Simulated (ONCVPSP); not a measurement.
# Building the ONCV potential for zirconium (PBE, scalar-relativistic).

Zr, optimised norm-conserving Vanderbilt (ONCV), made with ONCVPSP 4.0.1 (PBE, scalar-relativistic). Core [Ar] 3d10, reference 4s2 4p6 4d2 5s2. Waves: 4s+5s: rc 1.65 bohr, ncon 4, nbas 9, qcut 7.1 1/bohr, 2 projectors; 4p: rc 1.90 bohr, ncon 4, nbas 8, qcut 9 1/bohr, 2 projectors, debl 0.9 Ha; 4d: rc 2.80 bohr, ncon 4, nbas 8, qcut 6.8 1/bohr, 2 projectors, debl 2 Ha; f scattering state at 0.39 Ha: rc 2.50 bohr, ncon 4, nbas 9, qcut 4.1 1/bohr, 2 projectors, debl 3 Ha. Local part: polynomial inside 1.55 bohr (lpopt 4, dvloc0 0 Ha). Core correction: none.

In the p channel the program set the typed energies aside and used -1.193, 0.250 Ha.

All-electron outer shells of the reference configuration (PBE, scalar-relativistic, ld1.x):

```json
{"shell": "3d", "level (eV)": "-174.71", "outermost node (bohr)": "–", "outermost maximum (bohr)": "0.35"}
{"shell": "4s", "level (eV)": "-54.50", "outermost node (bohr)": "0.55", "outermost maximum (bohr)": "1.08"}
{"shell": "4p", "level (eV)": "-32.46", "outermost node (bohr)": "0.56", "outermost maximum (bohr)": "1.17"}
{"shell": "5s", "level (eV)": "-4.44", "outermost node (bohr)": "1.47", "outermost maximum (bohr)": "3.15"}
{"shell": "4d", "level (eV)": "-3.60", "outermost node (bohr)": "0.58", "outermost maximum (bohr)": "1.59"}
```

(1) Estimate the cutoffs (Ha) at which the residual kinetic energy of the hardest occupied pseudo-wave falls to 1 and 0.1 mHa per electron.

(2) Does the potential have ghost states?

(3) Tests: 4s2 4p6 4d2 5s1; 4s2 4p6 4d2 5s0; 4s2 4p6 4d1 5s0; 4s2 4p6 4d2 5s0 5p1. Which has the largest error in its energy relative to the reference configuration, and how large is it?

Results:

(1) 19 Ha and 25 Ha. The cutoffs count occupied waves only; projector 2 of the f channel, the hardest unoccupied one, needs 67 Ha at the loose tolerance.

(2) No bound ghost flagged; no localised positive-energy state flagged.

(3) 4s2 4p6 4d1 5s0, with +8.2 meV (all-electron minus pseudo) on +42.70 eV.

The ONCVPSP run behind this took 6.3 s of wall time on one thread (processor not recorded).
